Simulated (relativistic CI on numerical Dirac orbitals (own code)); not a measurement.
Og⁹⁶⁺: sensitivity of the levels to the model

Base calculation: Dirac-Coulomb-Breit CI, separate exchange-only KLI orbitals for each configuration, model QED, unscaled Slater integrals.

Configuration list (outside the closed core [Ne]): 3s2.3p6.3d4, 3s2.3p5.3d5, 3s2.3p4.3d6, 3s.3p6.3d5, 3p6.3d6, 3s2.3p6.3d3.4s, 3s.3p5.3d6, 3s2.3p6.3d3.4p, 3s2.3p6.3d3.4d, 3s2.3p4.3d5.4s, 3s2.3p5.3d4.4s, 3s2.3p6.3d3.4f, 3s2.3p6.3d2.4s2, 3s2.3p4.3d5.4p, 3s2.3p6.3d2.4s.4p, 3s2.3p5.3d4.4p, 3s2.3p6.3d2.4s.4d, 3s2.3p5.3d3.4s2, 3s2.3p6.3d2.4p2, 3s2.3p6.3d3.5s, 3s2.3p6.3d3.5p, 3s2.3p6.3d2.4p.4d, 3s2.3p5.3d3.4s.4p, 3s2.3p6.3d3.5d, 3s.3p6.3d4.4s, 3s2.3p6.3d3.5g, 3s2.3p6.3d3.6s, 3s.3p6.3d3.4s2. Levels of other configurations are missing.

Variants: (1) QED terms removed. Shifts of the energy above 3s2.3p6.3d4 3P_0, in eV, for the lowest level and the first level of each name with at least 55 % of one term (blank where a level changes its place among those of its configuration and J or its character, or is not in the variant):

```json
{"Level": "3s2.3p6.3d4 3P_0", "Base": "0.00", "Δ(1)": "0.00"}
{"Level": "3s2.3p6.3d4 5D_2", "Base": "1261.78", "Δ(1)": "-2.25"}
{"Level": "3s2.3p6.3d4 5D_0", "Base": "1265.00", "Δ(1)": "-2.25"}
{"Level": "3s2.3p6.3d4 3H_5", "Base": "1271.47", "Δ(1)": "-2.25"}
{"Level": "3s2.3p6.3d4 1I_6", "Base": "1272.99", "Δ(1)": "-2.25"}
{"Level": "3s2.3p6.3d4 3F_4", "Base": "1329.54", "Δ(1)": "-2.24"}
{"Level": "3s2.3p6.3d4 1S_0", "Base": "1395.56", "Δ(1)": "-2.22"}
{"Level": "3s2.3p5.3d5 3P°_0", "Base": "1909.00", "Δ(1)": "+5.37"}
{"Level": "3s2.3p6.3d4 3H_6", "Base": "1914.39", "Δ(1)": "-3.38"}
{"Level": "3s2.3p6.3d4 3G_5", "Base": "1916.92", "Δ(1)": "-3.37"}
```

At this charge energies of transitions that change n are usually good to better than 1 %, and those within a shell (Δn = 0) to a few per cent.

Ionisation energy from the two ground configurations alone: base 16041.9 eV.

LS names give the leading component of a level, which can be under half, so a name can repeat, a term be missing and a line seem to break the LS rules.

Cost: of two timed runs behind this, the shorter took 20 s of wall time and the longer 27 s, on one thread (processor not recorded).
